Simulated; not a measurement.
Values are calculated unless marked as measured or tabulated.
All-electron atom: O4+ in [He] 2s2. Code: a radial shooting solver on a logarithmic mesh with Libxc functionals. Model: Dirac Kohn-Sham, PBE, spin-unpolarised, spherical densities, point nucleus.

Normalised radial functions P(r) = r R(r) (large component), r in bohr:

r,1s1/2
0.01863,0.6966
0.02504,0.8893
0.03367,1.1155
0.04527,1.3670
0.06086,1.6236
0.08183,1.8498
0.11,1.9945
0.1479,1.9990
0.1989,1.8189
0.2674,1.4567
0.3595,0.9852
0.4833,0.5323
0.6498,0.2147
0.8736,0.0585
1.184,0.0088
1.592,0.0007
2.14,0.0000
2.877,0.0000

1s1/2: eigenvalue -620.46 eV, 0 radial nodes, <r> = 0.199 bohr, 90 % of the charge inside 0.355 bohr.

Run time: the calculation behind this took 0.02 s of wall time on one thread (processor not recorded).
